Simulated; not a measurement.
Ru, configuration [Ar] 3d10 4s2 4p5.75 4d7 5s1.25 (fractional occupations, a model configuration). Method: scalar-relativistic Kohn-Sham, exchange-only r2SCAN, spin-polarised, spherical densities, finite nucleus; open shells are filled with parallel spins first (spin-orbit coupling, left out, can overturn this in heavy ions); meta-GGA in the generalised Kohn-Sham scheme; Fermi nuclear charge, rms radius 4.4809 fm; computed with a radial shooting solver on a logarithmic mesh with Libxc functionals.

Normalised radial functions P(r) = r R(r), r in bohr:

r,4p up,4d down
0.006023,0.0142,0.0001
0.007011,0.0186,0.0002
0.008162,0.0242,0.0003
0.009502,0.0314,0.0005
0.01106,0.0407,0.0008
0.01288,0.0523,0.0012
0.01499,0.0669,0.0018
0.01745,0.0850,0.0027
0.02032,0.1070,0.0041
0.02365,0.1332,0.0061
0.02754,0.1639,0.0091
0.03206,0.1987,0.0134
0.03732,0.2365,0.0195
0.0431,0.2736,0.0277
0.05018,0.3110,0.0395
0.05841,0.3423,0.0556
0.068,0.3614,0.0770
0.07917,0.3612,0.1047
0.09216,0.3340,0.1392
0.1073,0.2730,0.1806
0.1249,0.1742,0.2277
0.1454,0.0393,0.2778
0.1693,-0.1225,0.3263
0.1971,-0.2927,0.3663
0.2294,-0.4437,0.3892
0.2671,-0.5428,0.3857
0.3109,-0.5586,0.3467
0.362,-0.4698,0.2661
0.4214,-0.2739,0.1429
0.4866,-0.0079,-0.0076
0.5665,0.3191,-0.1908
0.6595,0.6408,-0.3822
0.7678,0.8977,-0.5584
0.8939,1.0463,-0.6966
1.041,1.0656,-0.7814
1.211,0.9679,-0.8077
1.41,0.7924,-0.7790
1.642,0.5867,-0.7087
1.911,0.3924,-0.6145
2.225,0.2359,-0.5111
2.59,0.1268,-0.4092
3.016,0.0604,-0.3161
3.511,0.0253,-0.2355
4.087,0.0092,-0.1689
4.758,0.0029,-0.1162
5.495,0.0008,-0.0779
6.397,0.0002,-0.0483
7.447,0.0000,-0.0279
8.669,0.0000,-0.0149
10.09,0.0000,-0.0072
11.75,0.0000,-0.0031
13.68,0.0000,-0.0012
15.92,0.0000,-0.0004

4p up: eigenvalue -49.777 eV, 2 radial nodes at r = 0.151, 0.489 bohr, <r> = 1.13 bohr, 90 % of the charge inside 1.68 bohr. 4d down: eigenvalue -3.006 eV, 1 radial node at r = 0.483 bohr, <r> = 1.73 bohr, 90 % of the charge inside 2.89 bohr.

Timing: the calculation behind this took 0.22 s on one thread (processor not recorded).
